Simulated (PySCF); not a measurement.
## A survey of ²⁹Si NMR shifts

Theory: GFN2-xTB structure, σ from GIAO-PBE0/pcSseg-1, in PySCF (no solvent model, fast rotation and ring inversion assumed for equivalent nuclei, a single conformation, no relativistic terms).

Shieldings were converted by a linear fit to measured shifts: ²⁹Si (scatter 8.9 ppm rms, 25.8 ppm with the 6 outliers that the fit left out vs TMS, solution or neat liquid). Occasional misses reach two or three times the rms, and more in compound classes unlike the fitted ones.

Q: Give the ²⁹Si shifts of `C#C[Si@](F)(C#CC)S[SiH3]`, `CN1C[Si@@H](Cl)C[Si@H]1N`, `C[SiH2]O[SiH2][SiH2]F`, `FC[Si@@H](P)[Si](F)(F)F`.

A: 
```
                                                    compound                                              environment  δ (ppm)
 [CH:1]#[C:2][Si@:3]([F:4])([C:5]#[C:6][CH3:7])[S:8][SiH3:9]                         Si3: silicon bonded to 2 C, F, S    -37.8
 [CH:1]#[C:2][Si@:3]([F:4])([C:5]#[C:6][CH3:7])[S:8][SiH3:9]                            Si9: silicon bonded to S, 3 H    -57.5
[CH3:1][N:2]1[CH2:3][Si@@H:4]([Cl:5])[CH2:6][Si@H:7]1[NH2:8]  Si4: silicon bonded to 2 C, Cl, H, in a 5-membered ring      1.9
[CH3:1][N:2]1[CH2:3][Si@@H:4]([Cl:5])[CH2:6][Si@H:7]1[NH2:8]   Si7: silicon bonded to C, 2 N, H, in a 5-membered ring    -20.4
                   [CH3:1][SiH2:2][O:3][SiH2:4][SiH2:5][F:6]                        Si5: silicon bonded to F, Si, 2 H     -8.2
                   [CH3:1][SiH2:2][O:3][SiH2:4][SiH2:5][F:6]                         Si2: silicon bonded to C, O, 2 H    -23.0
                   [CH3:1][SiH2:2][O:3][SiH2:4][SiH2:5][F:6]                        Si4: silicon bonded to O, Si, 2 H    -39.6
     [F:1][CH2:2][Si@@H:3]([PH2:4])[Si:5]([F:6])([F:7])[F:8]                           Si5: silicon bonded to 3 F, Si    -40.7
     [F:1][CH2:2][Si@@H:3]([PH2:4])[Si:5]([F:6])([F:7])[F:8]                       Si3: silicon bonded to C, P, Si, H    -60.9
```

Q: Match the shifts 14.0, -28.5, -49.0 ppm to `C=C(C#N)[Si](C)(C)F`, `NC(=O)[SiH2]O`, `O=CN[SiH2]O`.

A: 14.0: C=C(C#N)[Si](C)(C)F (silicon bonded to 3 C, F); -28.5: O=CN[SiH2]O (silicon bonded to N, O, 2 H); -49.0: NC(=O)[SiH2]O (silicon bonded to C, O, 2 H).

Cost: 7 timed runs behind this (PBE0/pcSseg-1 NMR shielding; inputs of 10 to 19 atoms) needed 17 to 61 s of wall time each (median 39 s), on one thread of various Arm Neoverse and Intel Xeon processors. The hosts were shared with other jobs.
